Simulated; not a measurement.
Reaction (atomization): `[CH3][In]([F])[SeH]` → C• + F• + 4 H• + In• + Se•

Computed with an electronic-structure code on PBE0-D4/def2-TZVP structures; ΔE is electronic, products minus reactants. CCSD(T)/CBS adds triple-zeta CCSD(T) − MP2 to the extrapolated MP2 energy (def2 sets, frozen cores). This one scheme is used for every species, atoms too. DFT in def2-TZVPP. HSE06 is defined as in plane-wave codes. Open shells (•) are unrestricted, without spin–orbit coupling. Spin–orbit coupling would lower the free atoms: a little for C, F; clearly for Se; strongly for In. Elements past krypton have def2 core potentials. For In, Se outer-core shells are correlated without core-valence functions, so the limit isn't a true one: a few kJ/mol of doubt a bond, and 10 to 20 or more in all where bonds break to atoms. Scalar relativity is left out up to krypton. One conformer a species, not always the lowest.

CCSD(T)/CBS gives +2534.3 kJ/mol.

Problem. Another level gave +2497.1 kJ/mol. Which?
A. HSE06-D4/def2-TZVPP
B. CCSD(T)/def2-TZVPP
C. BLYP-D4/def2-TZVPP
D. MP2/def2-TZVPP

Solution. A. HSE06-D4 2497.1, BLYP-D4 2484.7, MP2/def2-TZVPP 2490.2, CCSD(T)/def2-TZVPP 2457.1 kJ/mol.

Largest T1 diagnostic among the species: 0.015.

From r2SCAN to r2SCAN0 (25 % exact exchange), in def2-TZVPP and without D4, ΔE moves by −49.0 kJ/mol: exact exchange takes away binding that semilocal exchange gives to molecules. At CCSD(T), def2-SVP lies −180.5 kJ/mol from the extrapolated value and def2-TZVPP −77.2 kJ/mol: correlation converges slowly with the basis, and small sets miss more of it in the bonded molecule than in its fragments.

For atomizations the MP2-based limit and the directly extrapolated one differ by several kJ/mol either way, and by 10 to 25 for some Ge, Se and Sn compounds, so smaller differences from it don't rank the levels.

Wall times of runs on species here (8 atoms): BLYP-D4/def2-TZVPP single point, 2.2 s; PBE0-D4/def2-TZVPP single point, 3.3 s; CCSD(T)/def2-SVP single point, 9.5 s; PBE0-D4/def2-TZVP relaxation, 33 s; PBE0-D4/def2-TZVP vibrational analysis, 1.9 min; CCSD(T)/def2-TZVPP single point, 2.7 min. They ran on 4 threads (processor not recorded). The program was a development build.
